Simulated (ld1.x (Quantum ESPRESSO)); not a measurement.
How hard is this Ru (Z = 44) TM potential?

```
Element                 : ruthenium
Generator               : ld1.x (Quantum ESPRESSO) 7.5
Type                    : norm-conserving Troullier–Martins (Kleinman–Bylander form)
Functional              : LDA (PZ)
Relativity              : fully relativistic
Frozen core             : [Ar] 3d10 4s2
Valence charge          : 14
Reference configuration : 4p6 4d7.5 5s0.5 5p0
Partial waves           : 4p (bound): rc 1.85 bohr; 4d (bound): rc 1.20 bohr; 5s (bound): rc 2.40 bohr
Local potential         : the s channel
Core correction         : a·sin(br)/r model core inside 0.95 bohr
```

Open shells are filled in proportion to 2j + 1 (rel_dist='average').

The pseudo-atom Hamiltonian at the reference potential is diagonalised in spherical Bessel functions j_l(qr) that vanish at 20 bohr, with q² up to the cutoff. All-electron valence levels (Ry): 4p1/2 -3.4895, 5p1/2 -0.0651, 4p3/2 -3.2381, 5p3/2 -0.0576, 4d3/2 -0.3329, 4d5/2 -0.3101, 5s -0.3005.

Problem. How do the lowest levels (Ry) of each channel move with the cutoff, and are there ghosts?

Solution.

| cutoff (Ry) | p1/2 #1 | p1/2 #2 | p1/2 #3 | p3/2 #1 | p3/2 #2 | p3/2 #3 | d3/2 #1 | d3/2 #2 | d5/2 #1 | d5/2 #2 | s #1 | f #1 | Σ f·Δε (mRy) |
| --- | --- | --- | --- | --- | --- | --- | --- | --- | --- | --- | --- | --- | --- |
| 8 | -1.7316 | -0.0218 | 0.0705 | -1.7389 | -0.0208 | 0.0711 | 0.0572 | 0.1328 | 0.0572 | 0.1325 | -0.2975 | 0.1107 | 12337.7 |
| 12 | -2.7270 | -0.0344 | 0.0647 | -2.6335 | -0.0321 | 0.0657 | 0.0555 | 0.1247 | 0.0553 | 0.1240 | -0.2992 | 0.1107 | 6753.9 |
| 18 | -3.3396 | -0.0376 | 0.0634 | -3.1349 | -0.0349 | 0.0645 | 0.0160 | 0.0763 | 0.0147 | 0.0760 | -0.3004 | 0.1107 | 3221.2 |
| 21 | -3.4252 | -0.0379 | 0.0633 | -3.1973 | -0.0351 | 0.0644 | -0.0579 | 0.0676 | -0.0561 | 0.0678 | -0.3004 | 0.1107 | 2260.4 |
| 30 | -3.4874 | -0.0382 | 0.0632 | -3.2371 | -0.0353 | 0.0643 | -0.2266 | 0.0638 | -0.2133 | 0.0640 | -0.3005 | 0.1107 | 763.3 |
| 40 | -3.4890 | -0.0383 | 0.0632 | -3.2376 | -0.0354 | 0.0643 | -0.3082 | 0.0631 | -0.2878 | 0.0633 | -0.3005 | 0.1107 | 178.2 |
| 50 | -3.4892 | -0.0383 | 0.0632 | -3.2379 | -0.0354 | 0.0643 | -0.3266 | 0.0630 | -0.3044 | 0.0632 | -0.3005 | 0.1107 | 46.5 |
| 60 | -3.4894 | -0.0383 | 0.0632 | -3.2381 | -0.0354 | 0.0643 | -0.3309 | 0.0630 | -0.3083 | 0.0631 | -0.3005 | 0.1107 | 14.8 |
| 70 | -3.4895 | -0.0383 | 0.0632 | -3.2381 | -0.0354 | 0.0643 | -0.3322 | 0.0630 | -0.3096 | 0.0631 | -0.3005 | 0.1107 | 4.6 |
| 90 | -3.4895 | -0.0383 | 0.0632 | -3.2381 | -0.0354 | 0.0643 | -0.3328 | 0.0630 | -0.3101 | 0.0631 | -0.3005 | 0.1107 | 0.6 |
| 110 | -3.4895 | -0.0383 | 0.0632 | -3.2381 | -0.0354 | 0.0643 | -0.3328 | 0.0630 | -0.3101 | 0.0631 | -0.3005 | 0.1107 | 0.2 |
| 400 | -3.4895 | -0.0383 | 0.0632 | -3.2381 | -0.0354 | 0.0643 | -0.3328 | 0.0630 | -0.3102 | 0.0631 | -0.3005 | 0.1107 | 0.0 |

Result: no extra level below or beside the all-electron valence levels (p1/2, p3/2, d3/2, d5/2, s, f tested); 10 mRy is reached at 70 Ry and 1 mRy at 90 Ry.

Its largest configuration-test error is -790 meV.

Run time: the calculation behind this took 2 s on one thread (processor not recorded).
